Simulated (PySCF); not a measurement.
Several structures and their simulated spectra, in scrambled order.

A. SMILES c1(C(C)=O)n(C=C)nnc1
B. `[SiH2](P([SiH2]C)[SiH3])C`
C. `C=Cc1cc(F)c(C(F)(F)F)[pH]1`
D. 2-ethyl-1-butene (C=C(CC)CC)
E. `FC1=C(C(F)(F)F)C=CC1`
F. SMILES CN(C)/C(=C/F)CF

Spectrum 1. 13C{1H} NMR (computed): δ 179.0 (C, dq, J = 373.8, 3.2 Hz), 137.4 (CH, dq, J = 5.0, 1.5 Hz), 130.8 (C, qd, J = 335.4, 3.7 Hz), 128.4 (CH, d, J = 11.9 Hz), 119.4 (C, qd, J = 35.4, 3.8 Hz), 42.4 (CH2, d, J = 13.0 Hz).

Spectrum 2. 13C{1H} NMR (computed): δ 172.9 (C), 164.7 (C), 141.8 (CH), 137.0 (CH), 131.7 (C), 126.9 (CH2), 113.6 (C).

Spectrum 3. 13C{1H} NMR (computed): δ 193.4 (C), 143.4 (CH), 136.2 (CH), 136.2 (C), 115.3 (CH2), 31.4 (CH3).

Spectrum 4. 13C{1H} NMR (computed): δ -5.9 (CH3).

Spectrum 5. 13C{1H} NMR (computed): δ 142.9 (CH), 139.2 (C), 79.6 (CH2), 41.7 (CH3).

Spectrum 6. 13C{1H} NMR (computed): δ 163.2 (C), 115.8 (CH2), 31.7 (CH2), 16.0 (CH3).

- GFN2-xTB geometry
- J couplings at B3LYP/pcJ-1 (spin–dipole term left out of most H,H and C,H couplings)
- shieldings: GIAO PBE0/pcSseg-1
- program: PySCF
- gas phase, averaged over atoms made equivalent by symmetry, fast rotation or ring inversion, non-relativistic, single conformer

Referencing at the same level of theory: TMS for 13C (σref 186.93). Splittings of carbon signals by F and P are missing where no couplings were computed. One-bond C–F couplings are unscaled and too large by tens of Hz. Shifts are as computed. Against solution values, carbons near 30 ppm lie about +3 ppm off and those near 130 ppm about +5 ppm. Of 1211 compounds with measured shifts, 218 miss one by over three times the rms of a fit or turn the order of signals round; such compounds aren't used in these exercises.

**Question.** Which spectrum belongs to which compound?

**Answer.** 1–E, 2–C, 3–A, 4–B, 5–F, 6–D.

- Spectrum 1 (E): 6 13C signals; δC 137.4 is an alkene CH; δC 130.8 is a CF3 carbon.
- Spectrum 2 (C): 7 13C signals; δC 141.8 is an alkene CH; δC 131.7 is a CF3 carbon.
- Spectrum 3 (A): 6 13C signals; δC 193.4 is a ketone carbonyl carbon; δC 143.4 is an aromatic CH next to a ring nitrogen.
- Spectrum 4 (B): a single 13C signal, at -5.9 ppm (methyl carbon bonded to Si).
- Spectrum 5 (F): 4 13C signals; δC 139.2 is an alkene carbon bearing nitrogen; δC 79.6 is an allylic sp3 CH2 bonded to F.
- Spectrum 6 (D): 4 13C signals; δC 163.2 is a fully substituted alkene carbon; δC 115.8 is a terminal =CH2 carbon.

Wall times: PBE0/pcSseg-1 NMR shielding (6 runs, 14 to 19 atoms), 18 s to 1.7 min each; B3LYP/pcJ-1 indirect spin-spin coupling (14 atoms), 3.7 min. They ran on one thread of various AMD EPYC, Arm Neoverse and Intel Xeon processors (where recorded). Each time covers all that its run computed. Some hosts were shared with other jobs.
